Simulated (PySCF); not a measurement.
PySCF input (M06-2X/def2-TZVPD):

```python
from pyscf import gto, scf, dft

mol = gto.M(
    atom='''
    O    -0.00000000   -0.00000000   -0.11564266
    H     0.00000000    0.00000000    0.92514126
    ''',
    basis='def2-tzvpd',
    charge=1,
    spin=2,
    symmetry='C2v',
    verbose=4,
)

mf = dft.UKS(mol, xc='m062x').density_fit(auxbasis='def2-universal-jkfit')
mf.grids.level = 4
mf.conv_tol = 1e-9
mf.max_cycle = 100
mf.max_memory = 1500
mf.kernel()
if not mf.converged:
    mf = mf.newton()
    mf.kernel(mf.make_rdm1())
mf.analyze()
```

End of the output:

```
Extra cycle  E= -75.2542960752374  delta_E= -3.98e-13  |g|= 2.23e-07  |ddm|= 5.61e-07
converged SCF energy = -75.2542960752374  <S^2> = 2.0068637  2S+1 = 3.0045723
**** SCF Summaries ****
Total Energy =                         -75.254296075237377
Nuclear Repulsion Energy =               4.067527952737779
One-electron Energy =                 -107.409288358765806
Two-electron Energy =                   28.087464330790649
Two-electron Coulomb Energy =           36.574041584448445
DFT Exchange-Correlation Energy =       -8.486577253657796
HOMO-LUMO gap [eV] =                    12.020849251252047
Wave-function symmetry = A2
alpha occupancy for each irrep:     A1   A2   B1   B2
                                     3    0    1    1
beta  occupancy for each irrep:     A1   A2   B1   B2
                                     3    0    0    0
**** MO energy ****
alpha MO #1 (A1 #1), energy= -20.2998567415124 occ= 1
alpha MO #2 (A1 #2), energy= -1.68637658629206 occ= 1
alpha MO #3 (A1 #3), energy= -1.06555319810373 occ= 1
alpha MO #4 (B1 #1), energy= -1.03827618263263 occ= 1
alpha MO #5 (B2 #1), energy= -1.03827618263263 occ= 1
alpha MO #6 (A1 #4), energy= -0.27672688418054 occ= 0
alpha MO #7 (B1 #2), energy= -0.132179264005563 occ= 0
alpha MO #8 (B2 #2), energy= -0.132179264005562 occ= 0
alpha MO #9 (A1 #5), energy= -0.13168447370748 occ= 0
alpha MO #10 (A1 #6), energy= -0.0810521335831424 occ= 0
alpha MO #11 (B1 #3), energy= -0.0227113429873409 occ= 0
alpha MO #12 (B2 #3), energy= -0.0227113429873407 occ= 0
alpha MO #13 (A1 #7), energy= 0.0227179742733981 occ= 0
alpha MO #14 (A2 #1), energy= 0.109712757875887 occ= 0
alpha MO #15 (A1 #8), energy= 0.109712960971166 occ= 0
alpha MO #16 (A1 #9), energy= 0.177423643242371 occ= 0
alpha MO #17 (B1 #4), energy= 0.228766844317399 occ= 0
alpha MO #18 (B2 #4), energy= 0.228766844317399 occ= 0
alpha MO #19 (B1 #5), energy= 0.321030222080278 occ= 0
alpha MO #20 (B2 #5), energy= 0.32103022208028 occ= 0
alpha MO #21 (A1 #10), energy= 0.329863770980936 occ= 0
alpha MO #22 (A1 #11), energy= 0.390451300359381 occ= 0
alpha MO #23 (A1 #12), energy= 0.604819197736255 occ= 0
alpha MO #24 (B1 #6), energy= 1.12589815067197 occ= 0
alpha MO #25 (B2 #6), energy= 1.12589815067197 occ= 0
alpha MO #26 (A2 #2), energy= 1.23952515472729 occ= 0
alpha MO #27 (A1 #13), energy= 1.23952853315703 occ= 0
alpha MO #28 (A1 #14), energy= 1.31707370633036 occ= 0
alpha MO #29 (B1 #7), energy= 1.65321307997873 occ= 0
alpha MO #30 (B2 #7), energy= 1.65321307997873 occ= 0
alpha MO #31 (A1 #15), energy= 2.06542347339763 occ= 0
alpha MO #32 (B1 #8), energy= 2.21150192872031 occ= 0
alpha MO #33 (B2 #8), energy= 2.2115019287203 occ= 0
alpha MO #34 (A1 #16), energy= 2.24993018466092 occ= 0
alpha MO #35 (A1 #17), energy= 2.50705663160353 occ= 0
alpha MO #36 (A1 #18), energy= 3.21274813450707 occ= 0
alpha MO #37 (A2 #3), energy= 4.56446386693311 occ= 0
alpha MO #38 (A1 #19), energy= 4.56447782894373 occ= 0
alpha MO #39 (B1 #9), energy= 4.5652577258626 occ= 0
alpha MO #40 (B2 #9), energy= 4.5652577258626 occ= 0
alpha MO #41 (B1 #10), energy= 4.81932814333275 occ= 0
alpha MO #42 (B2 #10), energy= 4.81932814333275 occ= 0
alpha MO #43 (A1 #20), energy= 5.35921311817577 occ= 0
alpha MO #44 (A2 #4), energy= 5.69909541686626 occ= 0
alpha MO #45 (A1 #21), energy= 5.69910420396268 occ= 0
alpha MO #46 (B1 #11), energy= 5.85413974159713 occ= 0
alpha MO #47 (B2 #11), energy= 5.85413974159713 occ= 0
alpha MO #48 (A1 #22), energy= 6.31455952024561 occ= 0
alpha MO #49 (A1 #23), energy= 42.9383736431581 occ= 0
beta  MO #1 (A1 #1), energy= -20.2580379323295 occ= 1
beta  MO #2 (A1 #2), energy= -1.50609483104968 occ= 1
beta  MO #3 (A1 #3), energy= -0.994117991124199 occ= 1
beta  MO #4 (B1 #1), energy= -0.552359925496196 occ= 0
beta  MO #5 (B2 #1), energy= -0.552359925496197 occ= 0
beta  MO #6 (A1 #4), energy= -0.259349324356748 occ= 0
beta  MO #7 (A1 #5), energy= -0.129436282368282 occ= 0
beta  MO #8 (B1 #2), energy= -0.109089034855688 occ= 0
beta  MO #9 (B2 #2), energy= -0.109089034855688 occ= 0
beta  MO #10 (A1 #6), energy= -0.0755921629349174 occ= 0
beta  MO #11 (B1 #3), energy= -0.0203249242302793 occ= 0
beta  MO #12 (B2 #3), energy= -0.0203249242302788 occ= 0
beta  MO #13 (A1 #7), energy= 0.0133166833960203 occ= 0
beta  MO #14 (A1 #8), energy= 0.0689534845373814 occ= 0
beta  MO #15 (A2 #1), energy= 0.0689543249593498 occ= 0
beta  MO #16 (A1 #9), energy= 0.168546684645015 occ= 0
beta  MO #17 (B1 #4), energy= 0.220715029287228 occ= 0
beta  MO #18 (B2 #4), energy= 0.220715029287229 occ= 0
beta  MO #19 (B1 #5), energy= 0.300056951740581 occ= 0
beta  MO #20 (B2 #5), energy= 0.300056951740579 occ= 0
beta  MO #21 (A1 #10), energy= 0.347032633060347 occ= 0
beta  MO #22 (A1 #11), energy= 0.36463345756003 occ= 0
beta  MO #23 (A1 #12), energy= 0.59619191466701 occ= 0
beta  MO #24 (B1 #6), energy= 1.15641951082105 occ= 0
beta  MO #25 (B2 #6), energy= 1.15641951082105 occ= 0
beta  MO #26 (A1 #13), energy= 1.30836033066615 occ= 0
beta  MO #27 (A2 #2), energy= 1.30836109230333 occ= 0
beta  MO #28 (A1 #14), energy= 1.33757808594562 occ= 0
beta  MO #29 (B1 #7), energy= 1.67480449836185 occ= 0
beta  MO #30 (B2 #7), energy= 1.67480449836185 occ= 0
beta  MO #31 (A1 #15), energy= 2.1168267633923 occ= 0
beta  MO #32 (A1 #16), energy= 2.28044463471987 occ= 0
beta  MO #33 (B1 #8), energy= 2.33809966120447 occ= 0
beta  MO #34 (B2 #8), energy= 2.33809966120448 occ= 0
beta  MO #35 (A1 #17), energy= 2.55948621095143 occ= 0
beta  MO #36 (A1 #18), energy= 3.27882860260087 occ= 0
beta  MO #37 (A1 #19), energy= 4.61106980230036 occ= 0
beta  MO #38 (A2 #3), energy= 4.61112756176248 occ= 0
beta  MO #39 (B1 #9), energy= 4.65002013492612 occ= 0
beta  MO #40 (B2 #9), energy= 4.65002013492612 occ= 0
beta  MO #41 (B1 #10), energy= 4.91385575446372 occ= 0
beta  MO #42 (B2 #10), energy= 4.91385575446372 occ= 0
beta  MO #43 (A1 #20), energy= 5.50205165358935 occ= 0
beta  MO #44 (A2 #4), energy= 5.92540341665184 occ= 0
beta  MO #45 (A1 #21), energy= 5.92545769496665 occ= 0
beta  MO #46 (B1 #11), energy= 6.01510798930424 occ= 0
beta  MO #47 (B2 #11), energy= 6.01510798930424 occ= 0
beta  MO #48 (A1 #22), energy= 6.42417629405431 occ= 0
beta  MO #49 (A1 #23), energy= 42.9449308626053 occ= 0
 ** Mulliken pop alpha/beta on meta-lowdin orthogonal AOs **
 ** Mulliken pop       alpha | beta **
pop of  0 O 1s        0.99999 | 0.99999
pop of  0 O 2s        0.93821 | 0.92176
pop of  0 O 3s        0.00145 | 0.00092
pop of  0 O 4s        0.00019 | 0.00043
pop of  0 O 5s        0.00003 | 0.00008
pop of  0 O 6s        0.00000 | 0.00000
pop of  0 O 2px       0.98701 | 0.00000
pop of  0 O 2py       0.98701 | 0.00000
pop of  0 O 2pz       0.82538 | 0.78623
pop of  0 O 3px       0.00905 | 0.00000
pop of  0 O 3py       0.00905 | 0.00000
pop of  0 O 3pz       0.00749 | 0.00389
pop of  0 O 4px       0.00001 | 0.00000
pop of  0 O 4py       0.00001 | 0.00000
pop of  0 O 4pz       0.00042 | 0.00076
pop of  0 O 5px       0.00000 | 0.00000
pop of  0 O 5py       0.00000 | 0.00000
pop of  0 O 5pz       0.00004 | 0.00004
pop of  0 O 3dxy      0.00000 | 0.00000
pop of  0 O 3dyz      0.00130 | 0.00000
pop of  0 O 3dz^2     0.00476 | 0.00498
pop of  0 O 3dxz      0.00130 | 0.00000
pop of  0 O 3dx2-y2    0.00000 | 0.00000
pop of  0 O 4dxy      0.00000 | 0.00000
pop of  0 O 4dyz      0.00024 | 0.00000
pop of  0 O 4dz^2     0.00053 | 0.00046
pop of  0 O 4dxz      0.00024 | 0.00000
pop of  0 O 4dx2-y2    0.00000 | 0.00000
pop of  0 O 5dxy      0.00000 | 0.00000
pop of  0 O 5dyz      0.00006 | 0.00000
pop of  0 O 5dz^2     0.00003 | 0.00011
pop of  0 O 5dxz      0.00006 | 0.00000
pop of  0 O 5dx2-y2    0.00000 | 0.00000
pop of  0 O 4f-3      0.00000 | 0.00000
pop of  0 O 4f-2      0.00000 | 0.00000
pop of  0 O 4f-1      0.00000 | 0.00000
pop of  0 O 4f+0      0.00019 | 0.00031
pop of  0 O 4f+1      0.00000 | 0.00000
pop of  0 O 4f+2      0.00000 | 0.00000
pop of  0 O 4f+3      0.00000 | 0.00000
pop of  1 H 1s        0.20892 | 0.26662
pop of  1 H 2s        0.00709 | 0.00826
pop of  1 H 3s        0.00423 | 0.00426
pop of  1 H 2px       0.00008 | 0.00000
pop of  1 H 2py       0.00008 | 0.00000
pop of  1 H 2pz       0.00081 | 0.00079
pop of  1 H 3px       0.00223 | 0.00000
pop of  1 H 3py       0.00223 | 0.00000
pop of  1 H 3pz       0.00026 | 0.00010
In total             5.00000 | 3.00000
 ** Mulliken atomic charges   ( Nelec_alpha | Nelec_beta ) **
charge of  0O =      0.50597  (     4.77407      2.71996 )
charge of  1H =      0.49403  (     0.22593      0.28004 )

WARN: System has nonzero charge 1; the dipole moment is origin-dependent.
Location of origin: [0. 0. 0.]

Dipole moment(X, Y, Z, Debye):  0.00000,  0.00000,  2.04346
```
